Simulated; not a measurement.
Final energies of [WF5]+ ([F][W+]([F])([F])([F])[F]) in kcal/mol relative to the state "singlet", each level at its own relaxed geometry (unnamed code in def2-TZVP with def2 ECPs; open shells unrestricted; singlets unrestricted at PBE, unrestricted at r2SCAN, unrestricted at B3LYP (VWN5), unrestricted at PBE0). A star marks a level that ends at another structure (bonds, symmetry or shape) than PBE0. An optimiser finds the nearest stationary point, so a lower structure may exist.

The multiplicity alone is fixed; the levels may sit in different spatial states of the open shells.

The structure taken as zero, at PBE0/def2-TZVP with def2 ECPs:

```xyz
6

W      0.0000    -0.0001    -0.0001
F      1.1814    -0.7249     1.1542
F     -1.1816     0.7267    -1.1528
F      0.1383     1.5602     0.8401
F      1.0876    -0.3807    -1.3535
F     -1.2255    -1.1813     0.5120
```
Charge +1, spin multiplicity 1.

```
state                                                                  ends at PBE0 as     PBE  r2SCAN  B3LYP (VWN5)  PBE0
-------  -----------------------------------------------------------------------------  ------  ------  ------------  ----
singlet                                 bonds of the start, trigonal bipyramidal (D3h)     0.0     0.0           0.0   0.0
triplet  bonds of the start, five-coordinate with largest angles of 177° and 134° (Cs)  102.6*  102.7*          97.2   [?]
```

**Question.** Estimate the withheld PBE0 energies.

**Answer.** 
- triplet, PBE0: 97.5

* triplet, PBE: same bonds, five-coordinate with largest angles of 133° and 133° (C4v); against PBE0: F–W 1.79/1.89 against 1.79/1.80/1.84/2.19 Å; sorted bond angles differing by up to 44°, perhaps another electronic state.
* triplet, r2SCAN: same bonds, five-coordinate with largest angles of 135° and 135° (Cs); against PBE0: F–W 1.79/1.81/1.97/1.98 against 1.79/1.80/1.84/2.19 Å; sorted bond angles differing by up to 42°, perhaps another electronic state.

Spin–orbit coupling is left out, which matters for heavy atoms.
